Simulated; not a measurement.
Gas-phase electronic energies from the program, PBE0-D4/def2-TZVP geometries. CCSD(T)/CBS adds triple-zeta CCSD(T) − MP2 to the extrapolated MP2 energy (def2 sets, frozen cores). DFT in def2-TZVPP. For Br outer-core shells are correlated without core-valence functions, which leaves a few kJ/mol of doubt a bond. Scalar relativity is left out up to krypton. One conformer a species, not always the lowest.

`C[O][Al]([OH])[O][SiH3]` + `CO[SiH](O)Br` → `CO[Si](O)([SiH3])Br` + `C[O][Al]([OH])[OH]`  (formal exchange of groups at the Si–O bond)

CCSD(T)/CBS gives +26.5 kcal/mol.

(1) Another level gave +25.9 kcal/mol. Which?
A. PBE-D4/def2-TZVPP
B. PBE0-D4/def2-TZVPP
C. CCSD(T)/def2-TZVPP
D. ωB97X-V/def2-TZVPP

Largest T1 diagnostic among the species: 0.012.

## Answers

(1) D. ωB97X-V 25.9, CCSD(T)/def2-TZVPP 26.9, PBE0-D4 22.3, PBE-D4 19.6 kcal/mol.

In def2-TZVPP, CCSD(T) changes the Hartree–Fock value by −8.1 kcal/mol (the triples alone add −1.2 kcal/mol) and MP2 changes it by −6.8 kcal/mol. The D4 term adds −1.6 kcal/mol with B3LYP and −0.9 kcal/mol with PBE0; it sums over pairs of atoms, weighted by their polarisabilities, and B3LYP, whose exchange is more repulsive, gets the larger term.

B3LYP here is the variant with VWN-RPA as its local correlation; programs differ in this.

CCSD(T)/CBS has its own doubt, a few kJ/mol and more with outer-core shells, so smaller differences from it don't rank the levels.

Wall times of runs on species here (10 to 13 atoms): PBE-D4/def2-TZVPP single point (4 runs), 2 to 4.3 s each on 2 to 4 threads, plus one NVIDIA H100 GPU for 2 of the runs; PBE0-D4/def2-TZVP vibrational analysis (2 runs), 93 s to 1.9 min each on 2 to 4 threads, plus one NVIDIA H100 GPU for one of the runs. They ran on AMD EPYC 7R13 or Arm Neoverse V1. The hosts and some GPUs were shared with other jobs. The program was a development build.
